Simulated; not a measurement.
The gradient vanishes at this geometry of [SeOCl]+.

```xyz
3

Se     0.0000     0.0000     0.2227
O      0.0000     0.0000     1.8455
Cl     0.0000     0.0000    -2.0682
```
Charge +1, spin multiplicity 1.

Problem. Minimum or saddle, according to PBE-D3(BJ)/def2-TZVP, restricted?

Solution. Saddle of order 2, 312i, 312i cm⁻¹. Vibrational wavenumbers (cm⁻¹): 312i, 312i, 325, 930. The lowest imaginary mode moves mainly O2. Stepping along it and relaxing lowers the energy by 186.2 kJ/mol: the bonds are kept, in a shape that is bent, 109° (that point against this one: Cl–Se 2.11 against 2.29 Å; sorted bond angles differing by up to 71°), and the point group is then Cs (minimum). The finite-difference Hessian keeps the D3 coordination weights fixed.
